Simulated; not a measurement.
A nudged elastic band was laid between two geometries of H₄InNOS (8 atoms, charge 0, multiplicity 1).

Level of theory: RKS PBE0-D4/def2-SVP.

```json
{"movable images": "7", "climbing image": "yes", "spring": "5.0 eV/Å²", "optimiser": "quadratic models (default)", "start path": "IDPP", "force threshold": "0.05 eV/Å", "iteration limit": "57", "end points": "relaxed"}
```

First end point:

```xyz
8
Properties=species:S:1:pos:R:3
N -0.681 1.442 -0.607
In 0.244 -0.167 0.202
O 1.943 0.187 1.188
S -0.682 -2.384 0.225
H -1.231 1.271 -1.446
H -0.070 2.238 -0.776
H 2.278 -0.592 1.646
H -1.799 -1.996 -0.431
```

Last end point:

```xyz
8
Properties=species:S:1:pos:R:3
N -0.363 1.287 -1.061
In 0.230 -0.159 0.227
O 1.889 0.211 1.272
S -0.811 -2.318 0.404
H -1.358 1.333 -1.263
H -0.034 2.222 -0.829
H 2.175 -0.546 1.795
H -1.728 -2.031 -0.546
```

Which bonds break or form, and what moves?

No bond is made or broken. The height of N1 over the plane of its neighbours goes from -0.33 to 0.32 Å. The two ends are copies of one structure, up to a mirror image or an exchange of like atoms.

What energy profile does the band end with?

The forces met the threshold. The highest image is number 4 of 0 to 8, 2.6 kJ/mol above the ends, which have the same energy within 2 meV. A vibrational analysis at the climbing image gives one clearly imaginary mode, 305i cm⁻¹: a first-order saddle point.

```tsv
image	path coordinate (Å)	energy (kJ/mol)	height of N1 over the plane of its neighbours (Å)
0	0.00	0.0	-0.33
1	0.10	0.0	-0.31
2	0.20	0.7	-0.23
3	0.31	2.0	-0.12
4	0.41	2.6	0.00
5	0.50	2.1	0.11
6	0.59	0.9	0.21
7	0.68	0.1	0.30
8	0.78	0.0	0.32
```

What is the geometry of the highest image?


```xyz
8
Properties=species:S:1:pos:R:3
N -0.483 1.345 -0.832
In 0.246 -0.178 0.236
O 1.915 0.194 1.261
S -0.769 -2.353 0.332
H -1.321 1.305 -1.397
H -0.036 2.253 -0.859
H 2.221 -0.573 1.758
H -1.773 -1.994 -0.498
```

What are the harmonic wavenumbers there?

305i, 99, 127, 135, 139, 245, 295, 349, 607, 641, 656, 704, 818, 1496, 2714, 3631, 3752, 3903 cm⁻¹.

The band took 5 iterations and about 3 core-minutes.

Run time: 3.3 min on 1 thread of Arm Neoverse V1, with other jobs on the host, peak memory 0.2 GiB.
